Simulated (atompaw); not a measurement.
Pu: PAW (atompaw) pseudisation with LDA (PW92), scalar-relativistic reference atom.

```
Element                 : Pu
Generator               : atompaw 4.2.0.5
Type                    : PAW
Functional              : LDA (PW92)
Relativity              : scalar-relativistic
Frozen core             : [Xe] 4f14 5d10 6s2
Valence charge          : 14
Reference configuration : 5f6 6p6 6d0 7s1.5 7p0.5
Partial waves           : 7s (bound): rc 2.60 bohr; 7s channel at 0.4 Ry: rc 3.00 bohr; 6p (bound): rc 2.35 bohr; 7p (bound): rc 3.00 bohr; 6d (bound, empty): rc 3.00 bohr; 6d channel at 0.2 Ry: rc 3.00 bohr; 5f (bound): rc 1.50 bohr; 5f channel at 1.4 Ry: rc 1.50 bohr
Local potential         : bessel scheme, radius 2.80 bohr
Core correction         : smooth core density matched at 2.75 bohr
Augmentation charge     : gaussian compensation charge, radius 2.65 bohr; PAW radius 3.00 bohr; waves and projectors: custom polynom vanderbiltortho
```

All-electron outer shells of the reference configuration (LDA (PW92), scalar-relativistic, ld1.x):

| shell | level (eV) | outermost node (bohr) | outermost maximum (bohr) |
| --- | --- | --- | --- |
| 5d | -106.78 | 0.41 | 0.76 |
| 6s | -50.06 | 0.75 | 1.29 |
| 6p | -23.34 | 0.85 | 1.56 |
| 7s | -4.55 | 1.69 | 3.43 |
| 5f | -2.91 | 0.42 | 0.99 |
| 6d | -2.09 | 1.03 | 2.45 |
| 7p | -1.43 | 2.18 | 5.05 |

Q: Does the generator finish with these settings?

A: Yes, a potential is produced.

Q: Estimate the cutoffs (Ry, on a coarse ladder) from which the occupation-weighted sum of valence levels, in a spherical-Bessel basis at the reference potential, stays within 10 and 1 mRy of its value at 400 Ry.

A: 80 Ry and 140 Ry.

Q: What does a ghost test show?

A: Ghost state, extra bound levels that the all-electron valence spectrum of the same l lacks: s at -32.1 eV. A true bound ghost makes a file unfit for plane-wave use.

Q: Is the overlap operator S = 1 + Σ q|β⟩⟨β| positive definite (Bessel basis up to 400 Ry)?

A: Barely: its lowest eigenvalue is 0.017 (s channel).

Q: Which valence shell sets the plane-wave cutoff?

A: 5f: its level needs 90 Ry to come within 1 mRy, against 15 Ry for 6p.

Run time: the atompaw run behind this needed 16 s of wall time on one thread (processor not recorded).
